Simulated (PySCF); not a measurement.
Give a PBE0-D3(BJ)/def2-SVP geometry of `[O+]#[C-]->[Re+]1234(<-[AsH3])(<-[C-]#[O+])<-[cH]5[cH]->1[cH]->2[cH-]->3[cH]->45` (ReCp(CO)2(AsH3)). (Singlet state.)

```
atom  x, y, z in Å
Re1    0.138    0.291   -0.347
C2    -0.020    1.360    1.649
C3     1.209    0.638    1.624
C4     0.905   -0.761    1.578
C5    -0.515   -0.886    1.556
C6    -1.094    0.410    1.620
H7    -0.124    2.441    1.724
H8     2.205    1.074    1.671
H9     1.624   -1.578    1.584
H10   -1.069   -1.825    1.527
H11   -2.157    0.639    1.656
C12    1.708    0.466   -1.414
O13    2.702    0.586   -1.997
C14   -0.693    1.673   -1.363
O15   -1.211    2.556   -1.906
As16  -0.715   -1.375   -1.908
H17   -2.188   -1.748   -1.898
H18   -0.182   -2.797   -1.867
H19   -0.586   -1.170   -3.403
```

Any rigid rotation of these coordinates is as good. Atoms count from 1 in this order. As16 (arsenic bonded to Re and 3 H) has angles from 96.3° to 120.7°. Re1 (rhenium bonded to As and 7 C) has angles from 35.6° to 156.0°. The C–Re distances run from 1.906 Å (Re1–C12) to 2.330 Å (Re1–C5), a spread of 0.424 Å.

Bonds between heavy atoms (Å): Re1–C2 2.270, Re1–C3 2.269, Re1–C4 2.323, Re1–C5 2.330, Re1–C6 2.324, Re1–C12 1.906, Re1–C14 1.907, Re1–As16 2.438, C2–C3 1.425, C2–C6 1.434, C3–C4 1.432, C4–C5 1.426, C5–C6 1.421, C12–O13 1.158, C14–O15 1.158.

Method used: PBE0-D3(BJ)/def2-SVP geometry optimisation, gas phase, def2 core potentials past Kr in PySCF.

Point group: near Cs, missed by 0.18 Å at most; the miss may be what the optimiser left on a soft mode. Not checked by PBE0-D3(BJ)/def2-SVP frequencies. Torsions: Re1–C2–C3–Re1 0°, Re1–C2–C6–Re1 0°, Re1–C3–C4–Re1 0°, Re1–C4–C5–Re1 0°, Re1–C5–C6–Re1 0°.

A run of the PBE0-D3(BJ)/def2-SVP geometry optimisation behind this (19 atoms in its input) took 12 min on one thread of Arm Neoverse V1, with a peak memory of 1.4 GiB. The host was shared with other jobs.
